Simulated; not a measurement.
Ac+, configuration [Rn] 7s2.

Calculated with a radial shooting solver on a logarithmic mesh with Libxc functionals: scalar-relativistic Kohn-Sham, TASK exchange with Perdew-Wang LDA correlation, spin-polarised, spherical densities, finite nucleus; meta-GGA in the generalised Kohn-Sham scheme; Fermi nuclear charge, rms radius 5.6697 fm.

Energy parts (eV):
| part | energy |
|---|---|
| total | -699117.13 |
| kinetic | 810687.69 |
| electron-nucleus | -1759309.50 |
| Hartree | 261519.05 |
| exchange-correlation | -12014.37 |

Orbitals (lengths in bohr, moments of r in powers of bohr; r(max) is where P^2 peaks):
| orbital | occ. | eigenvalue (eV) | r(max) | <r^4> | <1/r> |
|---|---|---|---|---|---|
| 1s | 2 | -107133.0 | 0.008618 | 2.339e-07 | 115.7 |
| 2s | 2 | -19829.31 | 0.05081 | 0.00003256 | 27.25 |
| 2p | 6 | -16662.43 | 0.04303 | 0.00002873 | 23.15 |
| 3s | 2 | -4967.566 | 0.1436 | 0.001154 | 10.08 |
| 3p | 6 | -4078.048 | 0.1455 | 0.001345 | 8.911 |
| 3d | 10 | -3261.795 | 0.1188 | 0.001036 | 8.293 |
| 4s | 2 | -1249.417 | 0.3206 | 0.02388 | 4.383 |
| 4p | 6 | -957.1186 | 0.3410 | 0.03271 | 3.887 |
| 4d | 10 | -647.4172 | 0.3447 | 0.04181 | 3.508 |
| 4f | 14 | -313.5344 | 0.3022 | 0.05212 | 3.154 |
| 5s | 2 | -277.5430 | 0.6752 | 0.4658 | 1.943 |
| 5p | 6 | -188.4356 | 0.7492 | 0.7722 | 1.680 |
| 5d | 10 | -90.5080 | 0.8558 | 1.720 | 1.375 |
| 6s | 2 | -50.4357 | 1.467 | 12.16 | 0.8216 |
| 6p | 6 | -28.5348 | 1.742 | 28.81 | 0.6631 |
| 7s | 2 | -9.2769 | 3.646 | 468.5 | 0.3163 |

The highest occupied level is 7s at -9.277 eV. The density falls to 0.001 e/bohr^3 at r = 5.22 bohr.

Timing: the run behind this took 0.34 s on one thread (processor not recorded).
